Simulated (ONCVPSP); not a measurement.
# Pseudopotential generation for silver (Ag): ONCV, PBE, scalar-relativistic.

```json
{
  "Element": "silver",
  "Generator": "ONCVPSP 4.0.1",
  "Type": "optimised norm-conserving Vanderbilt (ONCV)",
  "Functional": "PBE",
  "Relativity": "scalar-relativistic",
  "Frozen core": "[Kr]",
  "Valence charge": "11",
  "Reference configuration": "4d10 5s0.5 5p0.5",
  "Partial waves": "5s: rc 2.50 bohr, ncon 4, nbas 7, qcut 2.2 1/bohr, 2 projectors, debl 1.9 Ha; 5p: rc 3.05 bohr, ncon 4, nbas 7, qcut 2.9 1/bohr, 2 projectors, debl 2.6 Ha; 4d: rc 1.60 bohr, ncon 4, nbas 8, qcut 11.3 1/bohr, 2 projectors, debl 2.7 Ha",
  "Local potential": "polynomial inside 1.25 bohr (lpopt 1, dvloc0 -1 Ha)",
  "Core correction": "polynomial model core, fcfact 0.55"
}
```

All-electron outer shells of the reference configuration (PBE, scalar-relativistic, ld1.x):

```
shell  level (eV)  outermost node (bohr)  outermost maximum (bohr)
   4s      -96.14                   0.44                      0.82
   4p      -59.66                   0.44                      0.88
   4d       -8.51                   0.43                      1.04
   5s       -5.15                   1.11                      2.46
   5p       -1.27                   1.25                      3.67
```

Results:

```json
{"Cutoffs needed": "35 Ha and 42 Ha (the cutoffs (Ha) at which the residual kinetic energy of the hardest occupied pseudo-wave falls to 1 and 0.1 mHa per electron)", "Ghost test": "ghosts flagged at negative energy: s at -28.2 eV; GHOST(+) flagged for p at 54.0 eV; a true bound ghost makes a file unfit for plane-wave use", "Configuration tests": "2 of 4 tests not solved or not reliable", "rms error of d²Exc/dni dnj": "3.43 mHa without and 0.20 mHa with the model core"}
```

Generation and tests took about 6 s on one core of a shared server CPU.
